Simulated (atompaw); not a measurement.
# u(r) = r·R(r): atom against pseudo-atom (Pa)

Columns: radius, all-electron u(r) and pseudo u(r) of the 6s shell (level -46.98 eV) of protactinium in the configuration [Xe] 4f14 5d10 5f1.5 6s2 6p6 6d1.5 7s2 7p0; PBE, scalar-relativistic, PAW (atompaw) scheme, atompaw 4.2.0.5.

| r (bohr) | all-electron | pseudo |
| --- | --- | --- |
| 0.115 | -0.2679 | 0.2376 |
| 0.231 | 0.3509 | 0.4678 |
| 0.346 | 0.0942 | 0.6777 |
| 0.462 | -0.4184 | 0.8632 |
| 0.577 | -0.5460 | 1.0152 |
| 0.692 | -0.3285 | 1.1314 |
| 0.808 | 0.0395 | 1.2106 |
| 0.923 | 0.3999 | 1.2515 |
| 1.038 | 0.6826 | 1.2575 |
| 1.154 | 0.8696 | 1.2323 |
| 1.269 | 0.9659 | 1.1816 |
| 1.385 | 0.9921 | 1.1106 |
| 1.500 | 0.9674 | 1.0267 |
| 1.615 | 0.9098 | 0.9353 |
| 1.731 | 0.8322 | 0.8405 |
| 1.846 | 0.7462 | 0.7478 |
| 1.962 | 0.6578 | 0.6578 |
| 2.077 | 0.5731 | 0.5731 |
| 2.192 | 0.4942 | 0.4942 |
| 2.308 | 0.4220 | 0.4220 |
| 2.423 | 0.3583 | 0.3583 |
| 2.538 | 0.3026 | 0.3026 |
| 2.654 | 0.2539 | 0.2539 |
| 2.769 | 0.2124 | 0.2124 |
| 2.885 | 0.1769 | 0.1769 |
| 3.000 | 0.1472 | 0.1472 |

**Question.** How many radial nodes do the two functions have?

**Answer.** The all-electron 6s function has n − l − 1 = 5 (the table is too coarse to show those close to the nucleus); the pseudo-wave has 0, since the states of the same l below it are removed with the core.

**Question.** At about which radius was the pseudo-wave matched?

**Answer.** 2.00 bohr, where the columns begin to agree (steps of 0.12 bohr).

**Question.** Is the pseudo-wave norm-conserving?

**Answer.** No, it belongs to a PAW set: the norm inside the radius is not constrained, and the difference is carried by the augmentation charge.

The atompaw run behind this took 20 s on one thread (processor not recorded).
